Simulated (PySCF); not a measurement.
Structure problem from calculated spectra and properties.

Formula: C4H3F5.

| Quantity | Value |
| --- | --- |
| Rotational structure | rotational constants A, B, C: 2.210, 1.484, 1.317 GHz [GFN2-xTB] |
| NMR, other nuclei | isotropic shieldings of nuclei other than C and H, by class: 269 (3 F), 311 (2 F) ppm [GIAO PBE0/pcSseg-1] |
| Dipole | 2.61 D [wB97X-D/def2-SVPD] |
| 13C NMR | chemical shifts (computed TMS as zero) by class: 136.9 (1 C), 134.7 (1 C), 128.9 (1 C), 120.8 (1 C) ppm [GIAO PBE0/pcSseg-1] |
| Couplings | largest of the computed one-bond spin–spin couplings (means over like bonds): 19F–13C -357.8 (×3), 19F–13C -313.4 (×2), 13C–1H +175.0, 13C–1H +168.7, 13C–1H +168.7 Hz [B3LYP/pcJ-1, spin–dipole term left out for some pairs] |
| UV, first state | lowest singlet excitation: 7.68 eV (161 nm, f = 0.389) [TDDFT wB97X-D/def2-SVPD] |

Electronic properties: PySCF, gas phase, density fitting. Levels stand in brackets. The structure is a single GFN2-xTB conformer in the gas phase; no vibrational or solvent corrections. NMR classes are plain means over equivalent atoms (diastereotopic ones count apart unless rotation or inversion swaps them), as if these changed places fast.

Question: What is the compound? Reason from the data.

Answer: Numbering: `[CH2:1]=[CH:2][C:3]([F:4])([F:5])[C:6]([F:7])([F:8])[F:9]`. Its formula, C4H3F5, gives 1 degree of unsaturation: 0 rings and 1 π bond in the structure found. 4 carbons fall into 4 classes; from least to most shielded: alkene CH carbon [C2] (136.9 ppm), terminal =CH2 carbon [C1] (134.7 ppm), CF3 carbon [C6] (128.9 ppm), CF2 carbon [C3] (120.8 ppm). The other shieldings belong to: 269 ppm, fluorine of a CF3 group [F7/F8/F9]; 311 ppm, fluorine of a CF2 group [F4/F5]. The couplings run between: -357.8 Hz, fluorine of a CF3 group [F7] and CF3 carbon [C6] (with 2 like pairs); -313.4 Hz, fluorine of a CF2 group [F4] and CF2 carbon [C3] (with 1 like pair); +175.0 Hz, alkene CH carbon [C2] and its hydrogen; +168.7 Hz, terminal =CH2 carbon [C1] and its hydrogen; +168.7 Hz, terminal =CH2 carbon [C1] and its hydrogen. The optimised geometry has point group C1 and is an asymmetric top. Structure: `C(F)(F)(C=C)C(F)(F)F` (3,3,4,4,4-pentafluorobut-1-ene). Computed isomers that give other values at the same levels: `FC[C@@H](F)C(F)=C(F)F` (rotational constant A: 2.056 GHz; this holds for the one conformer computed). The assignments are read from this structure; whether some other isomer fits the data as well wasn't checked.

Shape of the structure used: `[CH2:1]=[CH:2][C:3]([F:4])([F:5])[C:6]([F:7])([F:8])[F:9]`: C1–C2–C3–F4 142°, C2–C3–C6–F7 -58°.

Wall times with 12 atoms in the input: PBE0/pcSseg-1 NMR shielding, 16 s; TDDFT wB97X-D/def2-SVPD, 55 s; TDDFT B3LYP/def2-SVPD, 60 s; B3LYP/pcJ-1 indirect spin-spin coupling, 2.1 min. They ran on one thread (processor not recorded). This isn't a like-for-like benchmark.
